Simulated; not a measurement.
Reactions of `B[CH2][SnH3]`.

Computed with an electronic-structure code on PBE0-D4/def2-TZVP structures; ΔE is electronic, products minus reactants. CBS: MP2 limit from def2 TZ/QZ plus the TZ coupled-cluster correction, frozen cores. This one scheme is used for every species, atoms too. Double bonds are as drawn, so ΔE can hold a change between cis and trans. Open shells (•) are unrestricted, without spin–orbit coupling. Spin–orbit coupling would lower the free atoms: a little for B, C; strongly for Sn. def2 core potentials past Kr. For Ge, Sn outer-core shells are correlated without core-valence functions, so the limit isn't a true one: a few kJ/mol of doubt a bond, and 10 to 20 or more in all where bonds break to atoms. Scalar relativity is left out up to krypton. One conformer a species, not always the lowest.

(1) Order these by ΔE at CCSD(T)/CBS, lowest first. (Best estimate.)
A. `B[CH2][SnH3]` + `C/N=C/O` → `BCO/C=N/C` + `[SnH4]`
B. `B[CH2][SnH3]` + H₂ → `[CH3][SnH3]` + BH₃
C. `B[CH2][SnH3]` + `O[Si](O)(O)O` → `BO[Si](O)(O)O` + `[CH3][SnH3]`
D. `B[CH2][SnH3]` + `O[SiH2][SiH2][GeH3]` → `O[SiH2][SiH2][SnH3]` + `B[CH2][GeH3]`
E. `B[CH2][SnH3]` + `CCF` → `BF` + `CC[CH2][SnH3]`
F. `B[CH2][SnH3]` + `O[SiH2][SiH3]` → `[SiH3][SiH2][O][SnH3]` + `BC`
G. `B[CH2][SnH3]` + `FC1NCO1` → `B[CH2][SnH2][F]` + `C1NCO1`
H. `B[CH2][SnH3]` → B• + C• + 7 H• + Sn•

Largest T1 diagnostic: 0.014, for B•.

Results:

(1) E (-1.42 eV), C (-0.96 eV), G (-0.80 eV), F (-0.24 eV), D (-0.04 eV), B (+0.24 eV), A (+1.14 eV), H (+32.16 eV).

Wall times of runs on species here (2 to 14 atoms): PBE0-D4/def2-TZVP relaxation (21 runs), 0.15 to 99 s each; PBE0-D4/def2-TZVP vibrational analysis (16 runs), 0.15 s to 4.1 min each. They ran on 2 to 4 threads of various AMD EPYC, Arm Neoverse and Intel Xeon processors (where recorded). Some hosts were shared, and the program was a development build.
